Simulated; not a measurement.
Species: Bk II. Configuration: [Rn] 5f9 7s1. Method: scalar-relativistic Kohn-Sham, MS2 meta-GGA, spin-polarised, spherical densities, finite nucleus; open shells are filled with parallel spins first (spin-orbit coupling, left out, can overturn this in heavy ions); meta-GGA in the generalised Kohn-Sham scheme; Fermi nuclear charge, rms radius 5.82 fm (estimated from 0.836 A^(1/3) + 0.57 fm); computed with a radial shooting solver on a logarithmic mesh with Libxc functionals.

Unscreened Slater integrals over Kohn-Sham orbitals (eV). They are taken over the spin-up orbitals. Empty in this configuration: 6d.

integral,value
"F0(7s,7s)",6.8652
"F0(7s,5f)",8.6617
"G3(7s,5f)",0.53206
"F0(7s,6p)",8.4017
"G1(7s,6p)",0.87828
"F0(7s,6s)",8.6060
"G0(7s,6s)",0.33130
"F0(7s,6d)",7.4135
"G2(7s,6d)",3.0925
"F0(5f,5f)",20.435
"F2(5f,5f)",9.9687
"F4(5f,5f)",6.4535
"F6(5f,5f)",4.7191
"F0(5f,6p)",16.407
"F2(5f,6p)",7.2386
"G2(5f,6p)",4.8999
"G4(5f,6p)",3.5703
"F0(5f,6s)",19.101
"G3(5f,6s)",6.0307
"F0(5f,6d)",10.634
"F2(5f,6d)",3.1359
"F4(5f,6d)",1.6105
"G1(5f,6d)",1.8586
"G3(5f,6d)",1.3319
"G5(5f,6d)",0.98561
"F0(6p,6p)",14.620
"F2(6p,6p)",7.9654
"F0(6p,6s)",16.111
"G1(6p,6s)",9.8535
"F0(6p,6d)",10.205
"F2(6p,6d)",4.4157
"G1(6p,6d)",4.5678
"G3(6p,6d)",2.8278
"F0(6s,6s)",18.402
"F0(6s,6d)",10.596
"G2(6s,6d)",2.0079
"F0(6d,6d)",8.3641
"F2(6d,6d)",4.2801
"F4(6d,6d)",2.7861

Derived for the open shells (J is the average intra-shell exchange parameter used in DFT+U). 5f: F4/F2 = 0.647, F6/F2 = 0.473, J = (286 F2 + 195 F4 + 250 F6)/6435 = 0.8220 eV.

The calculation behind this took 0.45 s (wall time) on one thread (processor not recorded).
